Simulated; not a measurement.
Results of a calculation; reference values are marked as such.
Neutral seaborgium inside a hard spherical wall (all orbitals vanish at R), configuration held at [Rn] 5f14 6d4 7s2 and not refilled when levels cross. Code: a radial shooting solver on a logarithmic mesh with Libxc functionals. Model: scalar-relativistic Kohn-Sham, LDA (Slater exchange, VWN5 correlation), spin-polarised, spherical densities, point nucleus; open shells are filled with parallel spins first (spin-orbit coupling, left out, can overturn this in heavy ions). Eigenvalues in eV for spin up, with the zero of energy where the potential of the charges vanishes at infinity; a dash marks a level that is unbound or too diffuse for the functional's potential to be trusted. A positive occupied level is held by the wall or, in an anion where self-interaction has pushed it up, behind a barrier. The pressure on the wall is -dE/dV.

R (bohr)  E (hartree)  kinetic (hartree)    e(6p)    e(5f)   e(7s)   e(6d)  e(7p, empty)  e(7d, empty)  pressure (GPa)
free      -40514.8667          51859.670  -40.901  -29.618  -7.657  -4.492        -1.475             -               0
20        -40514.8667          51859.670  -40.901  -29.618  -7.657  -4.492        -1.474         0.872        < 0.0001
15        -40514.8667          51859.670  -40.901  -29.618  -7.657  -4.492        -1.471         1.350        < 0.0001
12        -40514.8666          51859.671  -40.898  -29.615  -7.655  -4.489        -1.446         1.990        0.000447
10        -40514.8664          51859.674  -40.877  -29.593  -7.639  -4.470        -1.353         2.892         0.00821
7         -40514.8540          51859.780  -40.382  -29.080  -7.248  -4.036        -0.286         7.087           0.773
6         -40514.8209          51860.007  -39.574  -28.229  -6.541  -3.313         1.209        11.016            3.82
5         -40514.6985          51860.704  -37.668  -26.181  -4.582  -1.517         4.910        18.950            20.8
3.5       -40513.5057          51866.127  -29.442  -16.913   8.443   7.930        26.790        55.150             396
3         -40511.8225          51873.382  -22.704   -9.206  23.193  17.029        49.383        87.090            1350
2         -40491.9410          51953.222   26.155   38.305  147.83  85.695        213.32        288.69           32300

Cost: 11 timed runs behind this needed 0.48 to 0.6 s of wall time each (median 0.52 s), on one thread (processor not recorded).
